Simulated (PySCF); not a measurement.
Someone meant to run PySCF with BLYP/6-31G on C$_{4}$H$_{10}$O$_{2}$, charge +1, doublet, at a GFN2-xTB geometry (a state made from the parent by changing its charge; the spin is typed, not shown lowest).

Here is a job for PySCF.
```python
from pyscf import gto, scf, dft

mol = gto.Mole()
mol.atom = '''
    C     1.93872063    0.92530331    0.48462430
    O     0.88704887    0.79947746   -0.43701396
    C     0.63790846   -0.44199274   -0.96608350
    C    -0.37598838   -1.26384557   -0.04832548
    O    -1.59010730   -0.64014345   -0.03136742
    C    -1.71570750    0.49922645    0.74757979
    H     1.86858279    0.19551452    1.30005262
    H     1.89829299    1.93885303    0.88120230
    H     2.90357128    0.77084822   -0.01367299
    H     1.53644868   -1.06164442   -1.05881100
    H     0.14627399   -0.29941004   -1.93267344
    H    -0.50564688   -2.24863120   -0.50265478
    H     0.08568632   -1.33898574    0.94695391
    H    -2.74634723    0.84400213    0.66501583
    H    -1.43811675    0.32868410    1.79591410
    H    -1.03387690    1.28394864    0.35895398
'''
mol.basis = '6-31g'
mol.charge = 2
mol.spin = 1
mol.verbose = 4
mol.build()

mf = dft.UKS(mol)
mf.xc = 'blyp'
mf.kernel()
```

Output, abridged:

```
Traceback (most recent call last):
  File "input.py", line 26, in <module>
  File "site-packages/pyscf/gto/mole.py", line 2604, in build
  File "site-packages/pyscf/gto/mole.py", line 2392, in nelec
RuntimeError: Electron number 48 and spin 1 are not consistent
Note mol.spin = 2S = Nalpha - Nbeta, not 2S+1
```

Problem. Why isn't this the intended calculation, and what should change?

Solution. The charge was typed as 2. The program stops before any SCF cycle: `RuntimeError: Electron number 48 and spin 1 are not consistent`. Mend: charge=1.
```diff
 mol.basis = '6-31g'
-mol.charge = 2
+mol.charge = 1
 mol.spin = 1
```
The mended run converges to -308.32977 Eh.
